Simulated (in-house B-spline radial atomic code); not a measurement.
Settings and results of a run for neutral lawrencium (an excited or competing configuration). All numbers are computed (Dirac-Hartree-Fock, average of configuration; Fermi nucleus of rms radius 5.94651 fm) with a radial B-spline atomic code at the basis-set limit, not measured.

Command:
```bash
python run_scf.py task.json out
```
Settings (nuclear radius in fm, mass in u):
```
Z                103
configuration    [Rn] 5f14 5g1 7s2
hamiltonian      dirac
method           hf
spin_polarised   False
nucleus          fermi
rms_radius       5.94651
atomic_mass      266.11987
speed_of_light   137.035999084
```

Output (hartree, bohr):
```
 radial grid: 91 intervals, B-splines of order 8, outer radius 144.5 bohr

 iter        energy (Eh)    residual
    1      -37702.215885    2.81e+00
    2      -37704.928273    2.82e-01
    3      -37706.746345    7.44e-02
    4      -37706.789397    3.41e-02
    5      -37706.792285    7.29e-03
    6      -37706.792616    1.76e-03
    7      -37706.792696    7.95e-04
    8      -37706.792716    1.06e-04
    9      -37706.792717    1.26e-05
   10      -37706.792717    3.83e-06
   11      -37706.792717    6.97e-08

 total energy                    -37706.79272
 kinetic                           49582.6400
 electron-nucleus                -100520.6006
 electron-electron                 13231.1678

 first-order corrections (not in the total)
   Gaunt                            63.9774
   retardation                      -6.6298
   frequency dependence             -1.7348
   self-energy                      56.5700
   Uehling                         -17.0902
   Wichmann-Kroll                    1.0190
   recoil                            0.0412

 orbital      occ     eigenvalue          <r>       <r^2>       <1/r>       <r^4>     <1/r^3>       r_max    small
 1s1/2      2.000     -5666.5076    0.0114312 0.000187019     152.528 1.04698e-07           -    0.006498  1.67e-01
 2s1/2      2.000     -1115.0210     0.047028  0.00269807     39.6944 1.33117e-05           -     0.04043  4.03e-02
 2p1/2      2.000     -1079.0532    0.0373889  0.00180532     39.7624 7.31923e-06           -     0.02777  4.06e-02
 2p3/2      4.000      -827.8284    0.0492027  0.00295582     25.9989 1.72649e-05     53587.2     0.03821  3.25e-02
 3s1/2      2.000      -294.9571     0.123264   0.0175719     14.2064 0.000472897           -       0.115  1.40e-02
 3p1/2      2.000      -278.3797     0.114998    0.015591     14.1319 0.000392459           -      0.1057  1.40e-02
 3p3/2      4.000      -218.3146     0.136016   0.0215625     10.4846 0.000730604     14022.6       0.126  1.17e-02
 3d3/2      4.000      -192.8696     0.116665   0.0159882     10.3661 0.000451239     2511.36     0.09615  1.15e-02
 3d5/2      6.000      -181.6841      0.12264    0.017541      9.7276 0.000533257     1796.44      0.1014  1.10e-02
 4s1/2      2.000       -81.9321     0.265492    0.079741     6.07278   0.0090865           -       0.255  5.29e-03
 4p1/2      2.000       -74.1249     0.262184    0.078421     5.96794  0.00899013           -      0.2501  5.20e-03
 4p3/2      4.000       -57.4249     0.300757    0.102833     4.75351    0.015341     3959.74      0.2876  4.34e-03
 4d3/2      4.000       -45.2249     0.293929   0.0995331     4.57469   0.0151312     683.415      0.2743  4.10e-03
 4d5/2      6.000       -42.2990     0.304951    0.106904     4.34906   0.0173826     474.096      0.2846  3.90e-03
 5s1/2      2.000       -20.0428      0.53997    0.326088     2.73606    0.148522           -      0.5173  1.83e-03
 5p1/2      2.000       -16.6915     0.555116     0.34627     2.62355     0.17057           -      0.5267  1.72e-03
 5p3/2      4.000       -12.3048     0.634932      0.4527     2.16579    0.292333     1004.54      0.5997  1.39e-03
 4f5/2      6.000       -26.2389     0.286573   0.0951402     4.10818   0.0155152     123.921      0.2365  3.53e-03
 4f7/2      8.000       -25.4210     0.291792   0.0984803     4.02381   0.0165547     114.134       0.241  3.45e-03
 5d3/2      4.000        -7.3534     0.691451    0.543437     1.94302    0.445974     149.507      0.6317  1.16e-03
 5d5/2      6.000        -6.6900     0.719018    0.587485     1.85109    0.522367     101.228      0.6549  1.08e-03
 6s1/2      2.000        -3.3347      1.18883     1.58301     1.14238     3.63815           -       1.084  4.52e-04
 6p1/2      2.000        -2.2101      1.30516     1.92039     1.03015      5.5378           -       1.163  3.76e-04
 6p3/2      4.000        -1.4529      1.58353     2.83579    0.816766     12.3852     145.833        1.38  2.50e-04
 5f5/2      6.000        -1.0800     0.958608     1.10536     1.37632     2.43956     15.6444      0.7549  6.40e-04
 5f7/2      8.000        -0.9731     0.991472     1.18847     1.33197     2.89172      13.867      0.7715  6.04e-04
 5g7/2      0.444        -0.0200      27.4977     824.877   0.0400051      938205 8.89633e-05          25  5.33e-07
 5g9/2      0.556        -0.0200      27.4977     824.879   0.0400051      938212 8.89633e-05          25  5.33e-07
 7s1/2      2.000        -0.4487      3.32478     12.4125      0.3754     231.805           -       2.882  5.10e-05
```

Time taken, with all properties: 4.3 s on 1 thread of AMD EPYC 9R45 96-Core Processor (shared host).

For the Dirac Hamiltonian the kinetic term is c α·p + (β - 1)c².
